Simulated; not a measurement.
Species: the radon ion Rn+. Configuration: [Hg] 6p5. Calculated with a radial shooting solver on a logarithmic mesh with Libxc functionals: scalar-relativistic Kohn-Sham, PBE, spin-polarised, spherical densities, point nucleus; open shells are filled with parallel spins first (spin-orbit coupling, left out, can overturn this in heavy ions).

Normalised radial functions P(r) = r R(r), r in bohr:

```
   r/bohr * 5p down, o 6s down, + 6p down (the largest magnitude, 1.28, reaches the edge; | marks zero, & curves that meet)
  0.00124                             &o
 0.001444                             &o
 0.001681                             &o
 0.001941                             &o
  0.00226                             & o
 0.002631                             & o
 0.003062                             & o
 0.003565                             +*o
  0.00415                             +*o
 0.004793                             +*o
  0.00558                             +*o
 0.006496                             |+&
 0.007562                             |+&
 0.008804                             |+&
  0.01017                             |+o*
  0.01184                             |& *
  0.01378                             |&  *
  0.01604                             o +  *
  0.01867                             o +   *
  0.02157                            o| +   *
  0.02511                           o | +    *
  0.02923                          o  |  +   *
  0.03403                          o  |  +   *
  0.03961                          o  | +    *
  0.04575                          o  | +   *
  0.05326                           o |+  *
    0.062                            o+*
  0.07218                           *+o
  0.08403                       *   + | o
  0.09783                    *     +  |   o
    0.113                   *     +   |    o
   0.1315                   *      +  |   o
   0.1531                      *    + |  o
   0.1782                           *+o
   0.2075                          o  | +  *
   0.2397                        o    |   +     *
    0.279                      o      |    +         *
   0.3248                        o    |    +         *
   0.3781                           o |  +      *
   0.4402                             +* o
   0.5084                     *   +   |      o
   0.5918           *          +      |         o
    0.689    *                +       |        o
   0.8021  *                   +      |    o
   0.9337    *                     + o|
    1.078         *           o       |+
    1.255               &             |      +
    1.461           o        *        |          +
    1.701           o            *    |              +
    1.981            o              * |               +
    2.306                o           *|              +
    2.663                   o         *            +
      3.1                       o     *         +
    3.609                          o  *      +
    4.201                           o *    +
    4.891                            o*  +
    5.649                             &+
    6.576                             &+
    7.656                             &
```

5p down: eigenvalue -137.14 eV, 3 radial nodes at r = 0.0652, 0.187, 0.450 bohr, <r> = 0.870 bohr, 90 % of the charge inside 1.25 bohr. 6s down: eigenvalue -30.468 eV, 5 radial nodes at r = 0.0173, 0.0702, 0.180, 0.402, 0.904 bohr, <r> = 1.83 bohr, 90 % of the charge inside 2.64 bohr. 6p down: eigenvalue -15.593 eV, 4 radial nodes at r = 0.0650, 0.186, 0.436, 1.04 bohr, <r> = 2.35 bohr, 90 % of the charge inside 3.45 bohr.

The run behind this took 0.31 s on one thread (processor not recorded).
